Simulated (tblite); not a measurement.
Species: C6H5F2O2 (doublet state).
Numbering: `[O:1]=[C:2]1[C:3]=[CH:4][CH2:5][C@H:6]1[O:7][CH:8]([F:9])[F:10]` (hydrogens: H11 on C4; H12, H13 on C5; H14 on C6; H15 on C8)
Bond orders are those of one Lewis drawing.

Computed with GFN2-xTB (tblite), gas phase: L-BFGS steps from a force-field or distance-geometry start until the largest atomic force falls under 0.01 eV/Å.

Step 9: E = -894.3490 eV
```
atom  x, y, z in Å  |  force x, y, z in eV/Å
O1     -0.0959    2.1945    0.5333   -0.035   0.085   0.004
C2     -0.6597    1.1706    0.2819   -0.036   0.035  -0.039
C3     -1.9876    0.8462   -0.1531    0.042  -0.072  -0.009
C4     -2.2261   -0.4502   -0.2765    0.027  -0.064   0.011
C5     -1.0246   -1.2839    0.0820    0.036  -0.024   0.028
C6      0.0388   -0.2378    0.4516    0.067  -0.085   0.036
O7      1.1684   -0.3941   -0.3827   -0.003   0.050  -0.016
C8      2.1148    0.5810   -0.3404   -0.025   0.044   0.044
F9      1.9126    1.4862   -1.3225    0.030   0.002  -0.017
F10     3.3127    0.0286   -0.5995   -0.085  -0.063   0.027
H11    -3.1452   -0.9184   -0.5790   -0.028   0.055  -0.011
H12    -1.2382   -1.9547    0.9165   -0.025   0.002  -0.026
H13    -0.6907   -1.8932   -0.7606    0.012   0.097   0.002
H14     0.3382   -0.2946    1.5074    0.044  -0.024   0.033
H15     2.1782    1.1279    0.6197   -0.020  -0.038  -0.068
```

Step 10: E = -894.3506 eV
```
atom  x, y, z in Å  |  force x, y, z in eV/Å
O1     -0.0975    2.1956    0.5330   -0.032   0.030  -0.002
C2     -0.6581    1.1692    0.2820   -0.039   0.081  -0.024
C3     -1.9851    0.8441   -0.1535    0.022  -0.016  -0.014
C4     -2.2251   -0.4511   -0.2765    0.013  -0.084   0.010
C5     -1.0239   -1.2837    0.0831    0.033  -0.022   0.022
C6      0.0409   -0.2400    0.4525    0.018  -0.004   0.043
O7      1.1676   -0.3909   -0.3846   -0.028  -0.012  -0.003
C8      2.1137    0.5826   -0.3397   -0.019   0.013  -0.024
F9      1.9133    1.4863   -1.3236    0.042   0.015  -0.005
F10     3.3091    0.0250   -0.5989   -0.053  -0.045   0.029
H11    -3.1452   -0.9178   -0.5789   -0.018   0.051  -0.009
H12    -1.2390   -1.9555    0.9149   -0.023  -0.018   0.006
H13    -0.6899   -1.8896   -0.7597    0.028   0.054  -0.040
H14     0.3379   -0.2939    1.5086    0.067  -0.039   0.039
H15     2.1769    1.1275    0.6193   -0.011  -0.003  -0.028
```

Step 11: E = -894.3518 eV
```
atom  x, y, z in Å  |  force x, y, z in eV/Å
O1     -0.0990    2.1973    0.5328   -0.032   0.002  -0.009
C2     -0.6578    1.1697    0.2815   -0.026   0.070   0.001
C3     -1.9831    0.8421   -0.1542    0.001   0.013  -0.023
C4     -2.2240   -0.4529   -0.2762    0.004  -0.059   0.009
C5     -1.0227   -1.2841    0.0843    0.023  -0.017   0.016
C6      0.0425   -0.2415    0.4540   -0.023   0.056   0.043
O7      1.1665   -0.3888   -0.3860   -0.043  -0.037   0.003
C8      2.1125    0.5838   -0.3396   -0.015  -0.018  -0.061
F9      1.9146    1.4868   -1.3245    0.044   0.022  -0.003
F10     3.3057    0.0217   -0.5979   -0.018  -0.034   0.024
H11    -3.1457   -0.9165   -0.5789   -0.007   0.038  -0.005
H12    -1.2400   -1.9564    0.9139   -0.015  -0.037   0.026
H13    -0.6888   -1.8861   -0.7598    0.041   0.020  -0.060
H14     0.3390   -0.2942    1.5102    0.075  -0.043   0.033
H15     2.1758    1.1272    0.6184   -0.007   0.024   0.006
```

Task: Estimate the geometry and energy of step 12. (The exact step hangs on the optimiser's Hessian estimate; all steps are aligned on step 11, rigid shifts and turns removed.)

Result: E = -894.3530 eV, largest force 0.112 eV/Å
```
atom  x, y, z in Å  |  force x, y, z in eV/Å
O1     -0.1002    2.1991    0.5326   -0.034  -0.007  -0.017
C2     -0.6582    1.1714    0.2809   -0.010   0.026   0.032
C3     -1.9811    0.8398   -0.1558   -0.022   0.030  -0.029
C4     -2.2223   -0.4555   -0.2755   -0.003  -0.006   0.006
C5     -1.0209   -1.2850    0.0860    0.005  -0.009   0.008
C6      0.0436   -0.2422    0.4568   -0.055   0.090   0.038
O7      1.1638   -0.3867   -0.3875   -0.051  -0.035   0.005
C8      2.1105    0.5848   -0.3405   -0.008  -0.046  -0.066
F9      1.9174    1.4880   -1.3257    0.039   0.017  -0.005
F10     3.3010    0.0168   -0.5963    0.018  -0.022   0.015
H11    -3.1460   -0.9147   -0.5790    0.003   0.020  -0.002
H12    -1.2414   -1.9586    0.9132    0.001  -0.050   0.032
H13    -0.6862   -1.8816   -0.7611    0.049  -0.006  -0.057
H14     0.3416   -0.2949    1.5129    0.074  -0.039   0.016
H15     2.1741    1.1272    0.6171   -0.007   0.038   0.024
```

The energy changes by -0.0013 eV. The first-order estimate −F·Δx gives -0.0018 eV and the mean of the old and new forces, exact on a quadratic surface, -0.0013 eV. The step makes an angle of 53° with the force vector and moves no atom by more than 0.007 Å.

What follows is the cost of the whole relaxation. The run took 0.91 s of wall time on Arm Neoverse V1, one thread, shared host with 64 logical CPUs at a one-minute load of 41.
